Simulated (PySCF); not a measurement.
# Rf(86+): ionisation energy

Rf(86+) [Ar] (1S) → Rf(87+) [Ne] 3s2 3p5 (2P), as a difference of total energies. Computed with PySCF 2.14 in an uncontracted even-tempered set (16 s from 34 bohr⁻², ratio 2.5; 13 p from 44 bohr⁻², ratio 2.5; 4 d from 170 bohr⁻², ratio 2.7; 4 f from 260 bohr⁻², ratio 2.7), with the spin-free X2C one-electron Hamiltonian (Gaussian nucleus). Correlated levels: outer shells: 1s2 frozen; virtual orbitals above 40 to 60 times the deepest correlated orbital energy dropped. The calculations carry no spin-orbit coupling.

| method | ionisation energy (eV) |
| --- | --- |
| UHF | 13553.0 |
| MP2 (outer shells) | 13554.5 |
| SCS-MP2 (outer shells) | 13554.3 |
| CCSD (outer shells) | 13554.5 |
| CCSD(T) (outer shells) | 13554.5 |

A first-order spin-orbit estimate (lowest level to lowest level, LS coupling) adds -546.2 eV.

Breit and QED terms and the two-electron picture change are absent.

For comparison: 13010 ± 240 eV (theoretical estimate listed by NIST; NIST Atomic Spectra Database, ionization energies).
